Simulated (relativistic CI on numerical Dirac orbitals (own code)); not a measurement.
**Line list: Electric-dipole lines, Fl XI**

Method of calculation: Dirac-Coulomb-Breit CI, KLI orbitals optimised for each configuration, model QED, unscaled Slater integrals (own radial code, finite nucleus).

Configuration list (outside the closed core [Xe] 4f14 5d10): 5f¹⁴6s²6p⁶6d⁴, 5f¹⁴6s²6p⁶6d³7s, 5f¹⁴6s²6p⁶6d³6f, 5f¹⁴6s²6p⁶6d³7p, 5f¹⁴6s²6p⁶6d²7s7p, 5f¹⁴6s²6p⁵6d⁵, 5f¹⁴6s²6p⁶6d²6f7s, 5f¹⁴6s²6p⁶6d³6g, 5f¹⁴6s²6p⁶6d³7d, 5f¹⁴6s²6p⁶6d³8s, 5f¹⁴6s²6p⁶6d³5g, 5f¹⁴6s²6p⁶6d³8p, 5f¹⁴6s²6p⁶6d²5g7p, 5f¹⁴6s²6p⁵6d⁴7s, 5f¹⁴6s²6p⁶6d³7f, 5f¹⁴6s6p⁶6d⁵, 5f¹³6s²6p⁶6d⁵, 5f¹⁴6s²6p⁶6d²5g6f, 5f¹⁴6s²6p⁶6d³9s, 5f¹⁴6s²6p⁶6d²6g7p, 5f¹⁴6s²6p⁵6d⁴8s, 5f¹⁴6s²6p⁶6d²7s², 5f¹⁴6s²6p⁶6d6f7s², 5f¹⁴6s²6p⁶6d7s²7p, 5f¹⁴6s²6p⁶6d6g7s², 5f¹⁴6s²6p⁶6d7s²7d, 5f¹⁴6s²6p⁶6d²6f², 5f¹⁴6s²6p⁶6d6f²7s, 5f¹⁴6s²6p⁶6d6f³, 5f¹⁴6s²6p⁶6d6f²7p, 5f¹⁴6s²6p⁶6d6f²6g, 5f¹⁴6s²6p⁶6d6f²7d, 5f¹⁴6s²6p⁶6d²7p², 5f¹⁴6s²6p⁶6d7s7p², 5f¹⁴6s²6p⁶6d6f7p², 5f¹⁴6s²6p⁶6d7p³, 5f¹⁴6s²6p⁶6d6g7p², 5f¹⁴6s²6p⁶6d7p²7d, 5f¹⁴6s²6p⁶6d²5g7s, 5f¹⁴6s²6p⁶6d5g7s², 5f¹⁴6s²6p⁶6d5g6f7s, 5f¹⁴6s²6p⁶6d5g7s7p, 5f¹⁴6s²6p⁶6d5g6g7s, 5f¹⁴6s²6p⁶6d5g7s7d. Double excitations out of closed p, d and f shells are left out; levels of such configurations are missing from the list, as are those of other unlisted configurations, and high levels can miss mixing partners. These lack a partner that the ground configuration has and come out too high: 5f¹⁴6s²6p⁶6d³8s, 5f¹⁴6s²6p⁶6d³5g, 5f¹⁴6s²6p⁶6d³8p, 5f¹⁴6s²6p⁵6d⁴7s, 5f¹⁴6s²6p⁶6d³7f.

```
λ vac (Å)                      Lower                       Upper   A (s⁻¹)  log gf  S velocity/length
   172.77      5f¹⁴6s²6p⁶6d⁴ ³P0 [1]  5f¹⁴6s²6p⁶6d³6f ³D°1 [354]  1.79e+11    0.38               0.62
   172.86      5f¹⁴6s²6p⁶6d⁴ ³P0 [1]    5f¹⁴6s²6p⁵6d⁵ ³D°1 [352]  1.62e+11    0.34               0.62
   181.84      5f¹⁴6s²6p⁶6d⁴ ⁵D1 [2]  5f¹⁴6s²6p⁶6d³6f ³F°2 [376]  2.42e+10   -0.22               0.64
   183.83      5f¹⁴6s²6p⁶6d⁴ ⁵D1 [2]    5f¹⁴6s²6p⁵6d⁵ ³P°2 [356]  8.78e+10    0.35               0.63
   184.41      5f¹⁴6s²6p⁶6d⁴ ⁵D2 [3]  5f¹⁴6s²6p⁶6d³6f ³D°3 [395]  7.57e+10    0.43               0.65
   184.80      5f¹⁴6s²6p⁶6d⁴ ³F4 [4]  5f¹⁴6s²6p⁶6d³6f ³D°3 [395]  7.01e+10    0.40               0.56
   186.09      5f¹⁴6s²6p⁶6d⁴ ⁵D3 [5]  5f¹⁴6s²6p⁶6d³6f ³D°3 [395]  4.28e+10    0.19               0.61
   215.53      5f¹⁴6s²6p⁶6d⁴ ⁵D2 [7]  5f¹⁴6s²6p⁶6d³6f ³F°3 [269]  2.30e+10    0.05               0.91
   218.24      5f¹⁴6s²6p⁶6d⁴ ³H4 [8]  5f¹⁴6s²6p⁶6d³6f ³G°5 [262]  2.23e+10    0.24               0.78
   220.24     5f¹⁴6s²6p⁶6d⁴ ³H5 [10]    5f¹⁴6s²6p⁵6d⁵ ³H°6 [271]  1.39e+10    0.12               0.73
   223.16     5f¹⁴6s²6p⁶6d⁴ ³H6 [12]  5f¹⁴6s²6p⁶6d³6f ³L°7 [267]  2.50e+10    0.45               0.68
   229.03      5f¹⁴6s²6p⁶6d⁴ ⁵D3 [5]  5f¹⁴6s²6p⁶6d³6f ⁵H°4 [155]  1.42e+10    0.00               0.83
   229.68      5f¹⁴6s²6p⁶6d⁴ ³F4 [4]  5f¹⁴6s²6p⁶6d³6f ⁵I°5 [150]  1.47e+10    0.11               0.74
   257.84     5f¹⁴6s²6p⁶6d⁴ ³G5 [22]  5f¹⁴6s²6p⁶6d³7p ³F°4 [223]  2.33e+10    0.32               0.79
   260.54      5f¹⁴6s²6p⁶6d⁴ ³H4 [8]  5f¹⁴6s²6p⁶6d³7p ³D°3 [132]  1.86e+10    0.12               0.79
   262.00     5f¹⁴6s²6p⁶6d⁴ ³H5 [10]  5f¹⁴6s²6p⁶6d³7p ³G°4 [140]  2.48e+10    0.36               0.78
   262.16     5f¹⁴6s²6p⁶6d⁴ ¹I6 [24]  5f¹⁴6s²6p⁶6d³7p ³H°6 [211]  2.17e+10    0.46               0.82
   263.69     5f¹⁴6s²6p⁶6d⁴ ³F4 [17]  5f¹⁴6s²6p⁶6d³7p ³D°3 [160]  2.65e+10    0.29               0.77
   263.97     5f¹⁴6s²6p⁶6d⁴ ³H6 [12]  5f¹⁴6s²6p⁶6d³7p ³G°5 [145]  3.88e+10    0.65               0.77
   264.70     5f¹⁴6s²6p⁶6d⁴ ³H6 [12]  5f¹⁴6s²6p⁶6d³7p ³H°6 [143]  9.52e+09    0.11               0.80
   266.02      5f¹⁴6s²6p⁶6d⁴ ³F4 [4]  5f¹⁴6s²6p⁶6d³7p ³G°3 [113]  2.83e+10    0.32               0.77
   266.37      5f¹⁴6s²6p⁶6d⁴ ⁵D3 [5]  5f¹⁴6s²6p⁶6d³7p ³D°2 [114]  2.24e+10    0.08               0.78
   267.43     5f¹⁴6s²6p⁶6d⁴ ³G4 [15]  5f¹⁴6s²6p⁶6d³7p ¹G°4 [144]  1.80e+10    0.24               0.79
   319.70      5f¹⁴6s²6p⁶6d⁴ ⁵D3 [5]   5f¹⁴6s²6p⁶6d³7p ³D°3 [87]  7.90e+09   -0.07               0.57
   326.14     5f¹⁴6s²6p⁶6d⁴ ³H5 [10]   5f¹⁴6s²6p⁶6d³7p ³G°5 [99]  6.71e+09    0.07               0.57
   327.40      5f¹⁴6s²6p⁶6d⁴ ⁵D1 [2]   5f¹⁴6s²6p⁶6d³7p ³D°2 [80]  7.64e+09   -0.21               0.57
   330.43      5f¹⁴6s²6p⁶6d⁴ ³H4 [8]   5f¹⁴6s²6p⁶6d³7p ³H°4 [94]  1.22e+10    0.25               0.57
   331.01     5f¹⁴6s²6p⁶6d⁴ ³H6 [12]   5f¹⁴6s²6p⁶6d³7p ³G°5 [99]  1.02e+10    0.27               0.53
   331.85  5f¹⁴6s²6p⁶6d³7p ³F°2 [63]   5f¹⁴6s²6p⁶6d³7d ⁵H3 [383]  4.50e+10    0.72               0.90
   333.62      5f¹⁴6s²6p⁶6d⁴ ⁵D2 [3]   5f¹⁴6s²6p⁶6d³7p ⁵P°1 [83]  1.31e+10   -0.18               0.57
   334.59      5f¹⁴6s²6p⁶6d⁴ ³F4 [4]   5f¹⁴6s²6p⁶6d³7p ³F°4 [84]  1.64e+10    0.39               0.58
   335.18     5f¹⁴6s²6p⁶6d⁴ ³H6 [12]   5f¹⁴6s²6p⁶6d³7p ³I°6 [97]  8.90e+09    0.29               0.57
   336.24      5f¹⁴6s²6p⁶6d⁴ ³P0 [1]   5f¹⁴6s²6p⁶6d³7p ³D°1 [66]  1.39e+10   -0.15               0.59
   337.72      5f¹⁴6s²6p⁶6d⁴ ⁵D2 [3]   5f¹⁴6s²6p⁶6d³7p ³F°3 [81]  7.89e+09   -0.02               0.59
   337.82      5f¹⁴6s²6p⁶6d⁴ ⁵D2 [7]   5f¹⁴6s²6p⁶6d³7p ⁵F°3 [89]  8.18e+09   -0.01               0.59
   338.89     5f¹⁴6s²6p⁶6d⁴ ¹I6 [24]  5f¹⁴6s²6p⁶6d³7p ³G°5 [116]  1.15e+10    0.34               0.54
   339.05      5f¹⁴6s²6p⁶6d⁴ ³F4 [4]   5f¹⁴6s²6p⁶6d³7p ³F°3 [81]  7.08e+09   -0.07               0.55
   394.18   5f¹⁴6s²6p⁶6d³7s ⁵F3 [36]  5f¹⁴6s²6p⁶6d³7p ⁵G°4 [124]  1.68e+10    0.55               0.72
   394.88   5f¹⁴6s²6p⁶6d³7s ³H6 [54]  5f¹⁴6s²6p⁶6d³7p ³I°7 [222]  1.48e+10    0.72               0.76
   394.93   5f¹⁴6s²6p⁶6d³7s ⁵F4 [39]  5f¹⁴6s²6p⁶6d³7p ⁵G°5 [137]  1.61e+10    0.62               0.73
   396.59   5f¹⁴6s²6p⁶6d³7s ³G5 [69]  5f¹⁴6s²6p⁶6d³7p ³H°6 [306]  1.56e+10    0.68               0.73
   397.46   5f¹⁴6s²6p⁶6d³7s ⁵F5 [50]  5f¹⁴6s²6p⁶6d³7p ⁵G°6 [178]  1.13e+10    0.54               0.72
   398.19   5f¹⁴6s²6p⁶6d³7s ⁵F4 [49]  5f¹⁴6s²6p⁶6d³7p ⁵G°5 [172]  1.60e+10    0.62               0.72
   398.49   5f¹⁴6s²6p⁶6d³7s ³G5 [40]  5f¹⁴6s²6p⁶6d³7p ³H°6 [143]  1.88e+10    0.76               0.75
   403.31   5f¹⁴6s²6p⁶6d³7s ⁵F2 [33]  5f¹⁴6s²6p⁶6d³7p ³G°3 [113]  1.53e+10    0.42               0.72
```

Terms are leading LS components. Brackets give the number of a level in order of energy, since labels repeat. The list gives strong lines, with weight on those to low levels, among the lowest 400 of 12437 levels, so that lines to higher ones, which can be the strongest, are missing. Levels whose partners in the same complex of configurations lie outside the list can be far off, and so can their lines. Rates are taken at the computed energies, electric ones in the length gauge. A velocity-to-length ratio far from 1 marks an uncertain rate.

At this charge energies of transitions that change n are usually good to better than 1 %, and those within a shell (Δn = 0) to a few per cent. Terms inside the open d or f shell come out 10 to 20 % too wide with unscaled integrals. Levels and lines within the n = 5 or 6 shells can be off by up to 10 % or somewhat more, and those that change n by about 2 %, since core polarisation is missing.

LS names give the leading component of a level, which can be under half, so a name can repeat, a term be missing and a line seem to break the LS rules.

Run time: the run behind this took 27 s of wall time on one thread of Intel Xeon Platinum 8259CL (Skylake/Cascade Lake). The host was shared with other jobs, which can slow a run.
